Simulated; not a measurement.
# What each rung costs, and what it gives

Saddle point of C₂H₁₅AlN₂Si₂, singlet (C₂H₁₂AlNSi₂ ([CH3][Al]([CH3])[N]([SiH3])[SiH3]) + NH₃ → CH₁₁AlN₂Si₂ ([CH3][Al]([NH2])[N]([SiH3])[SiH3]) + CH₄; bonds formed: C2–H7; dative contacts that become bonds: Al1–N8; bonds broken: Al1–C2, H7–N8), PBE0-D4/def2-TZVP structure:

```tsv
atom	x (Å)	y (Å)	z (Å)
Al1	-0.3868	0.0479	-0.5720
C2	1.4395	0.3996	-1.6726
C3	-1.5107	-1.1795	-1.5817
N4	0.0449	-0.2404	1.1774
Si5	-0.2015	0.9539	2.3874
Si6	0.6942	-1.7728	1.6155
H7	0.4454	1.3927	-1.4137
N8	-0.6780	1.9029	-0.8910
H9	1.6292	-0.6548	-1.4152
H10	2.2975	0.9464	-1.2741
H11	1.4613	0.4377	-2.7641
H12	-1.1073	-2.1965	-1.5816
H13	-1.6164	-0.8748	-2.6276
H14	-2.5170	-1.2349	-1.1541
H15	0.3878	2.2673	1.9855
H16	-1.6436	1.2086	2.6679
H17	0.4466	0.5292	3.6602
H18	-0.2114	-2.5663	2.4939
H19	0.9156	-2.5533	0.3627
H20	2.0010	-1.6509	2.3202
H21	-1.3859	2.2288	-1.5344
H22	-0.5045	2.6093	-0.1885
```

Barriers are electronic and count from the start structure reached by relaxing down the imaginary mode.

Computed with an electronic-structure code (basis: as named in each row); correlated methods freeze the cores. B3LYP uses VWN-RPA correlation. Extrapolation: Hartree–Fock as exp(−7.88 √X), correlation as X^−2.97.

Times are rough, for one single point on 4 threads of a shared host (AMD EPYC 7R13), with one NVIDIA H100 (or a share of it) where marked.

The estimate by CCSD(T) at an estimated basis limit (MP2 extrapolated from triple and quadruple zeta, plus CCSD(T) − MP2 in triple zeta) is 35.03 kcal/mol.

| method | basis | time (s) | barrier (kcal/mol) | method less estimate |
| --- | --- | --- | --- | --- |
| HF | STO-3G | under 1 | 61.21 | 26.18 |
| PBE-D4 | STO-3G | under 1 | 34.08 | -0.95 |
| SPW92 | def2-SVP | 1 | 24.54 | -10.50 |
| B3LYP-D4 | 6-31G | 2 | 37.09 | 2.06 |
| PBE-D4 | def2-SVP | 2 | 28.76 | -6.27 |
| SPW92 | def2-TZVPP | 2 (H100) | 24.57 | -10.47 |
| PBE-D4 | def2-TZVPP | 2 (H100) | 28.57 | -6.46 |
| PBE0-D4 | def2-TZVPP | 2 (H100) | 31.87 | -3.16 |
| BLYP-D4 | def2-TZVPP | 2 (H100) | 30.92 | -4.11 |
| BHLYP-D4 | def2-TZVPP | 2 (H100) | 37.39 | 2.36 |
| B3LYP-D4 | def2-TZVPP | 2 (H100) | 33.33 | -1.71 |
| r2SCAN0-D4 | def2-TZVPP | 2 (H100) | 32.88 | -2.16 |
| CAM-B3LYP-D4 | def2-TZVPP | 2 (H100) | 34.14 | -0.89 |
| r2SCAN-D4 | def2-TZVPP | 3 (H100) | 30.36 | -4.67 |
| PBE0-D4 | def2-SVP | 3 | 32.55 | -2.49 |
| B97M-V | def2-TZVPP | 3 (H100) | 34.50 | -0.53 |
| wB97X-V | def2-TZVPP | 3 (H100) | 34.88 | -0.16 |
| CCSD(T) | def2-SVP | 4 (H100) | 38.37 | 3.33 |
| wB97M-V | def2-TZVPP | 4 (H100) | 34.73 | -0.30 |
| B2PLYP | def2-TZVPP | 4 (H100) | 34.02 | -1.02 |
| PBE-QIDH | def2-TZVPP | 4 (H100) | 34.17 | -0.86 |
| RPA on PBE | def2-TZVPP | 4 (H100) | 35.48 | 0.45 |
| MP2 | def2-QZVPP | 8 (H100) | 33.64 | -1.40 |
| wB97M-V | def2-SVP | 9 | 34.90 | -0.14 |
| CCSD(T) | def2-TZVPP | 28 (H100) | 35.65 | 0.61 |

All methods are single points on the PBE0-D4 structures.

The T1 diagnostic stays at or below 0.011.

The step is the kind of exchange with an N–H group that builds nitride films in atomic layer and chemical vapour deposition. Here a small cluster stands in for the surface site.

Labels in which every atom is bracketed show which atoms are joined, not bond orders.
